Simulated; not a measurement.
Reactions of C2H6SiTe (`C=C[Te][SiH3]`).

Isolated molecules relaxed with PBE0-D4/def2-TZVP; ΔE leaves out vibrations. CCSD(T)/CBS adds triple-zeta CCSD(T) − MP2 to the extrapolated MP2 energy (def2 sets, frozen cores). This one scheme is used for every species. Functionals use def2-TZVPP. def2 core potentials past Kr. For Br, Ge, Te outer-core shells are correlated without core-valence functions, which leaves a few kJ/mol of doubt a bond. Scalar relativity is left out up to krypton. One conformer a species, not always the lowest.

```tsv
reaction	PBE-D4 (eV)	B2PLYP (eV)	MP2/CBS(def2) (eV)	ωB97M-V (eV)
`C=C[Te][SiH3]` + ethylene → `C=C[Te]C=C` + SiH₄	0.85	0.86	0.89	0.91
`C=C[Te][SiH3]` + `C=O` → `O=C[Te][SiH3]` + ethylene	-0.53	-0.40	-0.30	-0.33
`C=C[Te][SiH3]` + `C[SiH3]` → `C=C[Te][SiH2]C` + SiH₄	-0.07	-0.05	-0.10	-0.07
`C=C[Te][SiH3]` + `[CH3][AlH][GeH3]` → `[CH3][AlH][Te][SiH3]` + `C=[CH][GeH3]`	-1.16	-1.27	-1.38	-1.31
`C=C[Te][SiH3]` + `N=CC(F)F` → `N=C[Te][SiH3]` + `C=CC(F)F`	-0.21	-0.11	-0.08	-0.07
`C=C[Te][SiH3]` + `C=CCS` → `C=C[Te]C=C` + `[SiH3]CS`	0.64	0.65	0.65	0.66
`C=C[Te][SiH3]` + `ClCBr` → `[SiH3][Te]CCl` + `C=CBr`	-0.03	-0.02	-0.02	-0.03
`C=C[Te][SiH3]` + `OBO` → `OB(O)[Te][SiH3]` + ethylene	-0.74	-0.70	-0.72	-0.75
`C=C[Te][SiH3]` + `C[SiH3]` → `C[SiH2][Te][SiH3]` + ethylene	-1.04	-1.00	-1.10	-1.07
`C=C[Te][SiH3]` + `C[SiH2][GeH3]` → `C[SiH2][Te][SiH3]` + `C=[CH][GeH3]`	-0.64	-0.72	-0.84	-0.77
```

(1) Give the CCSD(T)/CBS values in the same order. (An estimate is asked.)

Largest T1 diagnostic: 0.016, for `O=C[Te][SiH3]`.

## Answers

(1) The program gave: 0.89, -0.32, -0.08, -1.30, -0.08, 0.65, -0.02, -0.72, -1.06, -0.76 eV.

Wall times of runs on species here (4 to 13 atoms): PBE-D4/def2-TZVPP single point (23 runs), 0.4 to 4.3 s each on 2 to 4 threads, plus one NVIDIA H100 GPU for one of the runs; PBE0-D4/def2-TZVP vibrational analysis (19 runs), 4 s to 3.7 min each on 2 to 4 threads, plus one NVIDIA H100 GPU for one of the runs. They ran on various AMD EPYC and Arm Neoverse processors (where recorded). Some hosts and some GPUs were shared with other jobs. The program was a development build.
